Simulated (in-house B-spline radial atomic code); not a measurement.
Ionisation energies with and without relativity, with size and susceptibility from the Dirac run. Dirac energy differences include first-order Breit, QED and recoil terms. NIST's values go from ground level to ground level; the uncertainty of those that are theory runs from under 0.1 % in few-electron ions to several per cent in heavy many-electron ones. Computed with a B-spline radial code for spherical atoms: non-relativistic Hartree-Fock and Dirac-Hartree-Fock, averages of the configuration (point nuclei without relativity, finite nuclei with it).

| ion | configuration | configuration after | ionisation non-relativistic (eV) | ionisation Dirac Breit and QED (eV) | tabulated value (eV) | tabulated kind | radius at density 0.001 (bohr) | diamagnetic susceptibility (10⁻⁶ cm³/mol) |
| --- | --- | --- | --- | --- | --- | --- | --- | --- |
| V4+ | [Ar] 3d1 | [Ne] 3s2 3p6 | 64.47 | 64.20 | 65.28165 | measured | 2.523 | -8.4929 |
| Nb4+ | [Kr] 4d1 | [Ar] 3d10 4s2 4p6 | 49.93 | 49.37 | 50.5728 | measured | 2.998 | -16.598 |
| Ta4+ | [Xe] 4f14 5d1 | [Xe] 4f14 | 47.91 | 46.68 | 48.272 | semi-empirical | 3.064 | -23.772 |
| Db4+ | [Rn] 5f14 6d1 | [Rn] 5f14 | 44.95 | 42.75 | 43 | tabulated theory | 3.271 | -35.109 |

Timing: 16 timed runs behind this took 0.04 to 2.1 s of wall time each (median 0.4 s), on one thread (processor not recorded).
